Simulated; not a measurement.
Sb+, configuration [Kr] 4d10 5s2 6p2 (not the ground configuration).

Calculated with a radial shooting solver on a logarithmic mesh with Libxc functionals: Dirac Kohn-Sham, PBEsol, spin-unpolarised, spherical densities, point nucleus; open shells fill j = l - 1/2 first.

Energy parts (eV):
part                       energy
total                 -176318.262
kinetic                186052.723
electron-nucleus      -427354.970
Hartree                 69533.218
exchange-correlation    -4549.233

Orbitals (lengths in bohr, moments of r in powers of bohr):
| orbital | occ. | eigenvalue (eV) | <r^4> |
|---|---|---|---|
| 1s1/2 | 2 | -30288.30 | 3.129e-06 |
| 2s1/2 | 2 | -4623.581 | 0.0005394 |
| 2p1/2 | 2 | -4327.311 | 0.0003465 |
| 2p3/2 | 4 | -4075.684 | 0.0004100 |
| 3s1/2 | 2 | -921.1737 | 0.02384 |
| 3p1/2 | 2 | -800.0626 | 0.02298 |
| 3p3/2 | 4 | -753.6348 | 0.02621 |
| 3d3/2 | 4 | -539.6018 | 0.02201 |
| 3d5/2 | 6 | -529.9490 | 0.02294 |
| 4s1/2 | 2 | -166.9396 | 0.7426 |
| 4p1/2 | 2 | -125.9589 | 0.9623 |
| 4p3/2 | 4 | -117.3338 | 1.106 |
| 4d3/2 | 4 | -52.4675 | 2.581 |
| 4d5/2 | 6 | -51.2094 | 2.714 |
| 5s1/2 | 2 | -28.3851 | 32.35 |
| 6p1/2 | 2 | -5.9142 | 1773 |
| 6p3/2 | 0 | -5.7306 | 1919 |

The highest occupied level is 6p1/2 at -5.914 eV. The density falls to 0.001 e/bohr^3 at r = 6.07 bohr.

Timing: the run behind this took 0.13 s on one thread (processor not recorded).
